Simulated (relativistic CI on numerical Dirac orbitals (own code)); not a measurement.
## Energy levels of Db⁹⁹⁺

These numbers are calculated, not measured: Dirac-Coulomb-Breit CI, separate exchange-only KLI orbitals for each configuration, QED by a radiative potential, unscaled Slater integrals (own radial code, finite nucleus).

Configurations in the expansion (outside the closed core 1s2): 2s²2p², 2s2p³, 2p⁴, 2s²2p3s, 2s²2p3p, 2s²2p3d, 2p³3s, 2p³3p, 2s2p²3s, 2p³3d, 2s2p²3p, 2s²2p4s, 2s2p²3d, 2s²2p4p, 2s²2p4d, 2s²2p4f, 2s²3s², 2s²3s3p, 2s²3s3d, 2s²2p5s, 2s²3p², 2s²2p5p, 2s²2p5d, 2s²2p5f, 2s²2p5g, 2s²3p3d, 2s2p3s², 2s²3d², 2s2p²4s, 2s2p²4p, 2s2p²4d, 2s2p3s3p, 2s2p²4f, 2s2p3s3d, 2s2p3p², 2s2p3p3d. Levels of other configurations are missing.

The lowest level is 2s²2p² ³P0, with 67 % of that term; Hund's rules for 2s²2p² give ³P with J = 0, in agreement.

```tsv
No.	Configuration	Term	J	E (10³ cm⁻¹)	%	Next component (%)	Landé g
1	2s²2p²	³P	0	0	67	33 ¹S	
2	2s²2p²	³P	1	63431	100		1.435
3	2s²2p²	¹D	2	63530	66	34 ³P	1.082
4	2s2p³(2P°)	³P°	2	67862	50	23 ⁵S°	1.422
5	2s2p³(2P°)	¹P°	1	69068	33	29 ³D°	1.095
6	2s²2p²	³P	2	127713	66	33 ¹D	1.256
7	2s²2p²	¹S	0	128590	67	33 ³P	
8	2s2p³(4S°)	⁵S°	2	131083	51	45 ³D°	1.510
9	2s2p³(2D°)	³D°	3	131417	100		1.244
10	2s2p³(2P°)	³P°	0	132515	100		
11	2s2p³(2D°)	¹D°	2	132792	74	21 ³D°	0.998
12	2s2p³(4S°)	³S°	1	132795	54	43 ³D°	1.275
13	2s2p³(2P°)	³P°	1	132855	65	33 ¹P°	1.219
14	2p⁴	³P	2	137479	67	33 ¹D	1.259
15	2p⁴	¹S	0	138371	66	34 ³P	
16	2s2p³(2P°)	³P°	2	196247	50	21 ⁵S°	1.406
17	2s2p³(2P°)	¹P°	1	197448	34	27 ³D°	1.106
18	2p⁴	³P	1	201423	100		1.435
19	2p⁴	¹D	2	201522	67	33 ³P	1.078
20	2s²2p3s	³P°	0	203586	100		
21	2s²2p3s	³P°	1	203606	67	33 ¹P°	1.250
22	2s²2p3p	³D	1	204779	74	22 ¹P	0.583
23	2s²2p3p	³P	0	205617	66	33 ¹S	
24	2s2p²(3P)<4P>3s	⁵P	1	207785	38	33 ³S	1.928
25	2s2p²(3P)<4P>3s	³P	0	208416	66	32 ¹S	
26	2s2p²(1S)<2S>3p	³P°	1	209136	33	19 ⁵D°	1.261
27	2s2p²(1S)<2S>3p	³P°	0	209188	54	38 ⁵D°	
28	2s²2p3p	³D	2	223882	51	33 ¹D	1.112
29	2s²2p3p	³P	1	223904	50	30 ³S	1.488
30	2s²2p3d	³F°	2	224652	75	20 ¹D°	0.711
31	2s²2p3d	³D°	1	224880	50	33 ¹P°	0.821
32	2s2p²(1S)<2S>3p	³P°	2	228086	37	17 ⁵P°	1.446
33	2s2p²(3P)<4P>3p	³D°	1	228213	28	27 ³P°	1.148
34	2s²2p3d	³F°	3	228874	45	33 ¹F°	1.066
35	2s²2p3d	³P°	2	228883	47	35 ³D°	1.278
36	2s2p²(1S)<2S>3d	³D	1	228895	49	32 ⁵F	0.481
37	2s2p²(1S)<2S>3d	³D	2	228916	30	18 ³F	1.054
38	2s2p²(1S)<2S>3d	³D	3	232995	40	15 ⁵D	1.292
39	2s2p²(1S)<2S>3d	³D	2	233185	27	24 ³F	1.043
40	2p⁴	³P	0	266367	66	34 ¹S	
41	2s²2p3s	³P°	2	268171	99	1 2p³3s ³P°	1.431
42	2s²2p3s	¹P°	1	268299	66	33 ³P°	1.083
43	2s²2p3p	³D	2	269679	48	33 ¹D	1.101
44	2s²2p3p	³P	1	269689	49	28 ³S	1.414
45	2s2p²(3P)<4P>3s	⁵P	2	271087	83	8 ³P	1.677
```

Energies count from the lowest computed level; ° marks odd parity. Percentages are summed over parent terms; the parents shown are those of the largest component, closed shells are left out there, and <> holds an intermediate term.

The mean weight of the leading LS term, summed over parents, in these 45 levels is 60 %, and that of the leading jj configuration (from the same eigenvectors) 100 %, so jj coupling describes them better and the LS labels are nominal.

At this charge energies of transitions that change n are usually good to better than 1 %, and those within a shell (Δn = 0) to a few per cent.

LS names give the leading component of a level, which can be under half, so a name can repeat, a term be missing and a line seem to break the LS rules.

Timing: the calculation behind this took 7.2 s (wall time) on one thread (processor not recorded).
